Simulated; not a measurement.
FRb (SMILES [F][Rb]), singlet, at a GFN2-xTB geometry (such geometries of metal compounds can be far from the true shape) (core potentials on Rb).

Input for the program:
Input:
```yaml
crystal:
  periodic: [false, false, false]
  atoms:
    - {symbol: Rb, position_ang: [-0.00000000, -0.00000000, -0.43049990]}
    - {symbol: F, position_ang: [0.00000000, 0.00000000, 1.76983294]}
basis:
  gaussian:
    orbitals: def2-SVPD
hamiltonian:
  xc: {name: B97M-V}
accuracy: high
```

### Question
What is the computed number of basis functions (B97M-V/def2-SVPD)?

### Answer
50

### Question
Estimate the total energy that B97M-V/def2-SVPD returns for this input.

### Answer
-123.8850 Eh
